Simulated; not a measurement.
`CN[SiH](Cl)Cl` + `C[SiH](O)O` → `O[SiH](O)C[SiH](Cl)Cl` + CH₃NH₂  (formal exchange of groups at the Si–N bond)

Computed with an electronic-structure code on PBE0-D4/def2-TZVP structures; ΔE is electronic, products minus reactants. CBS: MP2 limit from def2 TZ/QZ plus the TZ coupled-cluster correction, frozen cores. DFT in def2-TZVPP. B3LYP here is the variant with VWN-RPA as its local correlation; programs differ in this. One conformer a species, not always the lowest.

```
         level  ΔE (kcal/mol)
        PBE-D4            9.5
       ωB97X-V           10.8
           PBE           10.7
        r2SCAN           11.3
         B3LYP           13.1
 HF/def2-TZVPP           14.4
MP2/def2-TZVPP           11.0
CCSD/CBS(def2)           11.3
```

What does CCSD(T)/CBS give? (Estimate.)

The program gave: +10.8 kcal/mol. The listed levels differ from it by -1.3, 0.0, -0.1, 0.5, 2.3, 3.6, 0.2, 0.5 kcal/mol.

Largest T1 diagnostic among the species: 0.011.

In def2-TZVPP, CCSD(T) changes the Hartree–Fock value by −3.7 kcal/mol (the triples alone add −0.6 kcal/mol) and MP2 changes it by −3.5 kcal/mol. The D4 term adds −2.0 kcal/mol with B3LYP and −1.2 kcal/mol with PBE0; it sums over pairs of atoms, weighted by their polarisabilities, and B3LYP, whose exchange is more repulsive, gets the larger term.

CCSD(T)/CBS has its own doubt, a few kJ/mol and more with outer-core shells, so smaller differences from it don't rank the levels.

Wall-clock times of runs on species here (7 to 13 atoms): PBE-D4/def2-TZVPP single point (4 runs), 1.1 to 14 s each on 2 to 4 threads, plus one NVIDIA H100 GPU for one of the runs; PBE0-D4/def2-TZVP vibrational analysis (3 runs), 25 s to 2.3 min each on 2 to 4 threads. They ran on AMD EPYC 7R13 or Intel Xeon Platinum 8488C (where recorded). Some hosts and some GPUs were shared, and the program was a development build.
